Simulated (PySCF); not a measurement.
A species of formula C5H15NSi has this rotational fingerprint, computed with PySCF, PBE0-D3(BJ)/def2-SVP geometry optimisation, gas phase:

* Rotational constants: A = 3172, B = 1314, C = 1037 MHz
* Dipole components: |μa| = 0.32 D, |μb| = 0.42 D, |μc| = 0.58 D
* Inertial defect: -56.76 u·Å²
* κ: -0.74

**Question.** Which structure is it? (One computed conformer of each.)
A. `[CH3:1][C:2]([CH3:3])([CH3:4])[SiH2:5][CH2:6][NH2:7]` with C2–Si5–C6–N7 -55°, Si5–C6–N7–H 179° and -63°
B. `CC(C)N[SiH](C)C` (SiHMe2(NHiPr))
C. SiHMe2(NMeEt) (`C[SiH](C)N(C)CC`)

**Answer.** B. It is [H][Si](C)(C)NC(C)C, an asymmetric top, point group C1. The candidates at the same level (rigid rotor, commonest isotopes):

```json
{"SMILES": "CC(C)(C)[SiH2]CN", "A (MHz)": "3008", "B (MHz)": "1397", "C (MHz)": "1268", "μa (D)": "1.37", "μb (D)": "0.16", "μc (D)": "0.01", "Δ (u·Å²)": "-131.07", "point group": "C1", "rotor": "asymmetric top"}
{"SMILES": "[H][Si](C)(C)N(C)CC", "A (MHz)": "2923", "B (MHz)": "1403", "C (MHz)": "1154", "μa (D)": "0.10", "μb (D)": "0.23", "μc (D)": "0.66", "Δ (u·Å²)": "-95.17", "point group": "C1", "rotor": "asymmetric top"}
{"SMILES": "[H][Si](C)(C)NC(C)C", "A (MHz)": "3172", "B (MHz)": "1314", "C (MHz)": "1037", "μa (D)": "0.32", "μb (D)": "0.42", "μc (D)": "0.58", "Δ (u·Å²)": "-56.76", "point group": "C1", "rotor": "asymmetric top"}
```

`[H][Si](C)(C)N(C)CC` has C 11 % too high; `CC(C)(C)[SiH2]CN` has C 22 % too high. No structure here is proved a minimum.

Time and hardware: 3 timed runs behind this (PBE0-D3(BJ)/def2-SVP geometry optimisation; inputs of 22 atoms) took 93 s to 2.9 min of wall time each, on 1 to 2 threads of various AMD EPYC, Arm Neoverse and Intel Xeon processors. The hosts were shared with other jobs, which can slow a run.
